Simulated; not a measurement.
Reactions of C2H9FSi2 (`C[SiH2][SiH](C)F`).

Computed with an electronic-structure code on PBE0-D4/def2-TZVP structures; ΔE is electronic, products minus reactants. CCSD(T)/CBS is the MP2 limit (def2-TZVPP, def2-QZVPP) plus CCSD(T) − MP2 in def2-TZVPP, frozen cores. This one scheme is used for every species. Functionals use def2-TZVPP. B3LYP here is the variant with VWN-RPA as its local correlation; programs differ in this. One conformer a species, not always the lowest.

```csv
reaction,B3LYP-D4 (kJ/mol),HF/CBS(def2) (kJ/mol),B2PLYP (kJ/mol),CCSD(T)/CBS(def2) (kJ/mol)
`C[SiH2][SiH](C)F` + `NBCF` → `C[SiH2]BN` + `C[SiH](F)CF`,36,33,33,32
`C[SiH2][SiH](C)F` + `O[SiH2][SiH2]CCl` → `C[SiH2][SiH](C)Cl` + `O[SiH2][SiH2]CF`,63,66,67,71
`C[SiH2][SiH](C)F` + H₂ → `C[SiH2][SiH2]F` + CH₄,-21,-42,-25,-18
`C[SiH2][SiH](C)F` + H₂ → `C[SiH3]` + `C[SiH2]F`,-28,-64,-38,-30
```

Largest T1 diagnostic: 0.012, for `C[SiH2]BN`.

Wall times of runs on species here: PBE0-D4/def2-TZVP vibrational analysis (9 runs), 0.15 s to 3.2 min each. They ran on 2 to 4 threads of various AMD EPYC and Arm Neoverse processors (where recorded). Some shared hosts; development build.
